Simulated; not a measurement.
`C=[CH][Al]([F])[F]` + propene → `C=C[CH2][Al]([F])[F]` + ethylene at 500 K and 1 bar (formal exchange of groups at the Al–C bond).

Isolated molecules relaxed with PBE0-D4/def2-TZVP; ΔE leaves out vibrations. CBS: MP2 limit from def2 TZ/QZ plus the TZ coupled-cluster correction, frozen cores. This one scheme is used for every species. Each species was taken in one conformer, which may not be the lowest.

```tsv
species	CCSD(T)/CBS energy (Eh)	H − E (kJ/mol)	S (J/(mol·K))
`C=[CH][Al]([F])[F]`	-519.65388	164.6	387.6
`C=CC`	-117.74610	238.4	304.6
`C=C[CH2][Al]([F])[F]`	-558.91415	246.7	429.5
`C=C`	-78.48111	155.1	245.3
```

H − E and S are ideal-gas, rigid-rotor, harmonic terms from PBE0-D4/def2-TZVP, for one conformer and one mirror image of each species. 1 Eh = 2625.50 kJ/mol, R = 8.31446 J/(mol·K).

Problem. By hand: ΔE, ΔH, ΔS and ΔG.

Solution. ΔE = (-558.91415) + (-78.48111) − (-519.65388) − (-117.74610) = 0.00472 Eh = 12.4 kJ/mol. Δ(H − E) = 246.7 + 155.1 − 164.6 − 238.4 = -1.2, so ΔH = 11.2 kJ/mol. ΔS = 429.5 + 245.3 − 387.6 − 304.6 = -17.4 J/(mol·K). ΔG = 11.2 − 500 × (-17.4)/1000 = 19.9 kJ/mol.

Problem. By hand: the equilibrium constant, and the temperature at which ΔG would vanish if ΔH and ΔS stayed fixed.

Solution. log₁₀ K = −ΔG/(RT ln 10) = -2.1. ΔH and −TΔS have one sign here, so there is no such temperature.

TΔS isn't small against ΔH here. A doubt of 5 kJ/mol in ΔE shifts log₁₀ K by 0.5 here. Other conformers and mirror images would add mixing entropy, several J/(mol·K) or more a flexible species. These are equilibria of isolated gas molecules and say nothing of rates. Largest T1 diagnostic: 0.013 (customary marks: 0.02 for closed shells, 0.045 for open ones).

Wall times of runs on species here (6 to 11 atoms): PBE0-D4/def2-TZVP relaxation (4 runs), 2.9 to 45 s each; PBE0-D4/def2-TZVP vibrational analysis (4 runs), 12 s to 2.7 min each. They ran on 2 to 4 threads of AMD EPYC 7R13 or Arm Neoverse V2 (where recorded). Some hosts were shared, so the times are rough. The program was a development build.
